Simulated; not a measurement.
The numbers below are computed, except where a source is named.
Valence configurations of Rf (all share [Rn]). Level of theory: scalar-relativistic Kohn-Sham, PBE, spin-polarised, spherical densities, point nucleus; open shells are filled with parallel spins first (spin-orbit coupling, left out, can overturn this in heavy ions) (a radial shooting solver on a logarithmic mesh with Libxc functionals). Energies are relative to 5f14 6d2 7s2; eigenvalues in eV for spin up.

valence,E (eV),moment (Bohr magnetons),e(5f),e(6d),e(7p),e(7s)
5f14 6d2 7s2,0.000,2,-17.383,-2.484,-,-6.228
5f14 6d1 7s2 7p1,1.560,2,-20.291,-4.307,-2.303,-7.700
5f14 6d2 7s1.5 7p0.5,1.889,3,-18.255,-3.295,-1.867,-6.986
5f14 6d3 7s1,2.336,4,-16.446,-2.366,-,-6.289
5f14 6d2 7s1 7p1,3.669,4,-19.037,-4.020,-2.269,-7.646
5f14 7s2 7p2,4.023,2,-23.357,-,-3.195,-9.080
5f14 6d4,6.275,4,-15.873,-2.153,-,-
5f13 6d2 7s2 7p1,19.246,4,-25.884,-5.645,-2.409,-8.370
5f12 6d2 7s2 7p2,45.464,6,-34.854,-9.099,-3.427,-10.474
5f11 6d2 7s2 7p3,79.007,8,-44.126,-12.709,-4.399,-12.516

NIST lists [Rn] 5f14 6d2 7s2 as the ground configuration; this level of theory agrees among the configurations tried. The energies are those of spherical high-spin densities, not of single terms.

Time and hardware: 10 timed runs behind this needed 0.36 to 0.4 s of wall time each (median 0.39 s), on one thread (processor not recorded).
